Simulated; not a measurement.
All-electron atom: Cn in [Hg] 5f14 6p5 6d10 7s2 6f1 (a chosen configuration; the ground configuration is not known). All-electron calculation, Dirac Kohn-Sham, LDA (Slater exchange, Perdew-Wang correlation), spin-unpolarised, spherical densities, point nucleus; open shells are shared between the two j in proportion to 2j + 1. Program: a radial shooting solver on a logarithmic mesh with Libxc functionals.

X-ray form factor f0, the Fourier transform of the density (f0(0) = 112):

| sin(theta)/lambda (1/angstrom) | f0 (electrons) |
|---|---|
| 0.05 | 109.691 |
| 0.1 | 106.295 |
| 0.15 | 101.445 |
| 0.2 | 96.024 |
| 0.25 | 90.620 |
| 0.3 | 85.532 |
| 0.4 | 76.576 |
| 0.5 | 69.043 |
| 0.6 | 62.610 |
| 0.8 | 52.304 |
| 1 | 44.701 |
| 1.25 | 37.872 |
| 1.5 | 32.811 |
| 2 | 25.031 |

Cost: the calculation behind this took 0.35 s on one thread (processor not recorded).
